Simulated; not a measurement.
Reactions of `OB(O)O`.

Computed with an electronic-structure code on PBE0-D4/def2-TZVP structures; ΔE is electronic, products minus reactants. CCSD(T)/CBS adds triple-zeta CCSD(T) − MP2 to the extrapolated MP2 energy (def2 sets, frozen cores). This one scheme is used for every species. Double bonds are as drawn, so ΔE can hold a change between cis and trans. Elements past krypton have def2 core potentials. For Br, Ge, Se, Te outer-core shells are correlated without core-valence functions, which leaves a few kJ/mol of doubt a bond. Scalar relativity is left out up to krypton. Each species was taken in one conformer, which may not be the lowest. Close contacts that the SMILES don't draw, and that count in the energies: Cl···Al 2.55 Å in `[CH3][Al]([CH3])[O]BCl`.

**Question.** Order these by ΔE at CCSD(T)/CBS, lowest first. (Best estimate.)
A. `OB(O)O` + `CC[SeH]` → `CC[Se]B(O)O` + H₂O
B. `OB(O)O` + `CC(C)[TeH]` → `CC(C)[Te]B(O)O` + H₂O
C. `OB(O)O` + HBr → `OB(O)Br` + H₂O
D. `OB(O)O` + `[CH3][Al]([CH3])[O]BCl` → `[CH3][Al]([CH3])[O]B(O)O` + `OBCl`
E. `OB(O)O` + `C[O][Ge][SH]` → `COB(O)O` + `[OH][Ge][SH]`
F. `OB(O)O` + `FC(F)(F)C1=CC(C(F)(F)F)=[O+][B-](Cl)(Cl)O1` → `O[B-]1(O)OC(C(F)(F)F)=CC(C(F)(F)F)=[O+]1` + `OB(Cl)Cl`
G. `OB(O)O` + `C/N=C\N` → `OBO` + `C/N=C(\N)O`

**Answer.** E (-5.4 kJ/mol), D (+13.9 kJ/mol), F (+37.5 kJ/mol), C (+46.1 kJ/mol), A (+63.4 kJ/mol), B (+77.9 kJ/mol), G (+134.3 kJ/mol).

Largest T1 diagnostic: 0.015, for `O[B-]1(O)OC(C(F)(F)F)=CC(C(F)(F)F)=[O+]1`.

Wall times of runs on species here (2 to 19 atoms): PBE0-D4/def2-TZVP relaxation (20 runs), 0.8 s to 2.2 min each on 2 to 11 threads, plus one NVIDIA H100 GPU for 6 of the runs; PBE0-D4/def2-TZVP vibrational analysis (13 runs), 0.8 s to 3 min each on 2 to 4 threads, plus one NVIDIA H100 GPU for one of the runs. They ran on various AMD EPYC, Arm Neoverse and Intel Xeon processors (where recorded). Some hosts and some GPUs were shared, so the times are rough. The program was a development build.
